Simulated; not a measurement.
The numbers below are computed, except where a source is named.
Species: the thulium ion Tm3+. Configuration: [Xe] 4f12.

Code: a radial shooting solver on a logarithmic mesh with Libxc functionals. Model: Dirac Kohn-Sham, HCTH/407, spin-unpolarised, spherical densities, point nucleus; open shells are shared between the two j in proportion to 2j + 1.

Energy parts (hartree):
total: -13588.5856
kinetic: 15047.9231
electron-nucleus: -33604.0613
Hartree: 5261.8378
exchange-correlation: -294.2853

Orbitals (lengths in bohr, moments of r in powers of bohr; <r^-3> diverges for s and p1/2; r(max) is where P^2 peaks):
| orbital | occ. | eigenvalue (hartree) | r(max) | <r> | <r^-3> | <1/r> |
|---|---|---|---|---|---|---|
| 1s1/2 | 2 | -2176.944 | 0.01261 | 0.02002 | - | 79.08 |
| 2s1/2 | 2 | -368.4440 | 0.07208 | 0.08430 | - | 19.06 |
| 2p1/2 | 2 | -351.3420 | 0.05402 | 0.07007 | - | 19.03 |
| 2p3/2 | 4 | -315.3228 | 0.06034 | 0.07745 | 12820 | 16.42 |
| 3s1/2 | 2 | -83.83782 | 0.2035 | 0.2205 | - | 6.982 |
| 3p1/2 | 2 | -76.30234 | 0.1911 | 0.2102 | - | 6.899 |
| 3p3/2 | 4 | -68.68859 | 0.2043 | 0.2240 | 2816 | 6.230 |
| 3d3/2 | 4 | -55.82628 | 0.1609 | 0.1971 | 481.6 | 6.120 |
| 3d5/2 | 6 | -54.15894 | 0.1646 | 0.2014 | 419.1 | 5.957 |
| 4s1/2 | 2 | -17.53501 | 0.4645 | 0.4971 | - | 2.925 |
| 4p1/2 | 2 | -14.49906 | 0.4660 | 0.5052 | - | 2.816 |
| 4p3/2 | 4 | -12.77332 | 0.4941 | 0.5370 | 638.6 | 2.584 |
| 4d3/2 | 4 | -7.77154 | 0.4952 | 0.5627 | 93.95 | 2.366 |
| 4d5/2 | 6 | -7.45597 | 0.5043 | 0.5739 | 80.27 | 2.309 |
| 4f5/2 | 5.14286 | -1.37828 | 0.4887 | 0.7352 | 12.62 | 1.775 |
| 4f7/2 | 6.85714 | -1.33071 | 0.4939 | 0.7479 | 12.06 | 1.749 |
| 5s1/2 | 2 | -3.09775 | 1.082 | 1.205 | - | 1.110 |
| 5p1/2 | 2 | -2.24799 | 1.173 | 1.338 | - | 0.9863 |
| 5p3/2 | 4 | -2.01507 | 1.255 | 1.435 | 84.95 | 0.9082 |

The highest occupied level is 4f7/2 at -36.210 eV. Summed over all electrons, <r^2> = 32.44 bohr^2, which gives a Langevin (diamagnetic) susceptibility term of -25.7 x 10^-6 cm^3/mol. For comparison, the ionisation energy in NIST's Atomic Spectra Database is 42.41 eV (semi-empirical). In exact Kohn-Sham theory the highest level is minus the ionisation energy, but local and semilocal functionals leave it too shallow, through self-interaction and a potential that decays too fast; potentials with the right tail come closer.

Beside tabulated values, note that spin-unpolarised runs miss the spin-polarisation part of the exchange energy of open shells.

The calculation behind this took 0.24 s on one thread (processor not recorded).
